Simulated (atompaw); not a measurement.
**Building the PAW (atompaw) potential for Bk (Z = 97) (PBE, scalar-relativistic).**

Bk (Z = 97), PAW, made with atompaw 4.2.0.5 (PBE, scalar-relativistic). Core [Xe] 4f14 5d10 5f8, reference 6s2 6p6 6d1 7s1 7p0 (charge +1). Waves: 6s (bound): rc 1.65 bohr; 7s (bound): rc 3.00 bohr; 6p (bound): rc 1.75 bohr; 7p (bound, empty): rc 2.55 bohr; 6d (bound): rc 3.00 bohr; 6d channel at 1.3 Ry: rc 3.00 bohr. Local part: bessel scheme, radius 1.95 bohr. Core correction: smooth core density matched at 3.00 bohr. Augmentation charge: sinc compensation charge, radius 2.90 bohr; PAW radius 3.00 bohr; waves and projectors: custom polynom vanderbiltortho.

All-electron outer shells of the reference configuration (PBE, scalar-relativistic, ld1.x):

```
shell  level (eV)  outermost node (bohr)  outermost maximum (bohr)
   6s      -64.59                   0.70                      1.21
   6p      -33.04                   0.80                      1.46
   5f      -14.06                   0.39                      0.89
   7s      -10.03                   1.57                      3.04
   6d       -7.78                   0.96                      2.14
   7p       -5.51                   2.00                      4.21
```

Does the generator finish with these settings?

Yes, a potential is produced.

Estimate the cutoffs (Ry, on a coarse ladder) from which the occupation-weighted sum of valence levels, in a spherical-Bessel basis at the reference potential, stays within 10 and 1 mRy of its value at 400 Ry.

25 Ry and 45 Ry.

What does a ghost test show?

No extra level below or beside the all-electron valence levels (s, p, d, f tested).

Is the overlap operator S = 1 + Σ q|β⟩⟨β| positive definite (Bessel basis up to 400 Ry)?

Yes: its lowest eigenvalue is 0.04 (p channel).

Cost: the atompaw run behind this took 11 s of wall time on one thread (processor not recorded).
